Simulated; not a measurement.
These are the eigenvalues of the occupied orbitals of an atom or ion with whole-number occupations (eV). Calculated with a radial shooting solver on a logarithmic mesh with Libxc functionals: Dirac Kohn-Sham, BLYP, spin-unpolarised, spherical densities, finite nucleus; Fermi nuclear charge, rms radius of each element as measured or else 0.836 A^(1/3) + 0.57 fm.

1s1/2: -107737.9
2s1/2: -20646.81
2p1/2: -19942.29
2p3/2: -16688.89
3s1/2: -5841.857
3p1/2: -5518.765
3p3/2: -4772.833
3d3/2: -4250.031
3d5/2: -4095.705
4s1/2: -2109.625
4p1/2: -1964.312
4p3/2: -1764.739
4d3/2: -1529.844
4d5/2: -1491.665
4f5/2: -1185.929
4f7/2: -1175.684

Which element is it, and in what charge state? The configuration may be excited. Open shells, if any, fill j = l - 1/2 first.

Answer. Z = 89, actinium, charge +31: Ac31+ in [Kr] 4d10 4f12. The list shows which subshells hold electrons but not how many an open one holds; the 1s level, -3959.3 hartree, gives Z - s = 89.0 by -(Z - s)^2/2, which with screening and relativity narrows Z to a few neighbours, and the depths of the outer levels then fix element, charge and occupations together.

Run time: the run behind this needed 0.13 s on one thread (processor not recorded).
